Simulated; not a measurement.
Input (PBE0/def2-SVP):

Input:
```yaml
crystal:
  periodic: [false, false, false]
  atoms:
    - {symbol: C, position_ang: [-0.00000000, -0.00000000, -2.03845764]}
    - {symbol: C, position_ang: [-0.00000000, -0.00000000, -0.79131676]}
    - {symbol: C, position_ang: [0.00000000, 0.00000000, 0.56764548]}
    - {symbol: C, position_ang: [0.00000000, 0.00000000, 1.78765060]}
    - {symbol: H, position_ang: [0.00000000, 0.00000000, 2.84686993]}
basis:
  gaussian:
    orbitals: def2-SVP
hamiltonian:
  xc: {name: PBE0}
total_charge: -1
```

End of the output:

```
WARN dft: RAYON_NUM_THREADS=1 ignored (pool sized by the plan → 1); use --threads N
Functional definition: PBE0
integrals: 0.01 GiB planned
690 factors; their error is unknown
mean field: 0.13 GiB planned
mean field evaluation 1: about -4149.0672 eV, gradient 3.1e1 eV
mean field evaluation 2: about -4144.6063 eV, gradient 4.8e1 eV
mean field evaluation 4: about -4151.7665 eV, gradient 3.4e0 eV
mean field evaluation 8: about -4151.8042 eV, gradient 1.3e-1 eV
mean field -4151.80422308 eV, -152.5759910041 hartree, gradient 1.0e-5 eV, S^2 0.000000; 0 other end points of the search recorded, 0 dependent functions left out
reference -4151.80423885 eV, -152.5759915838 hartree; 13, 13 occupied and 48, 48 virtual orbitals, 690 factors
Total energy: -4151.80423885 eV, -152.5759915838 hartree
```
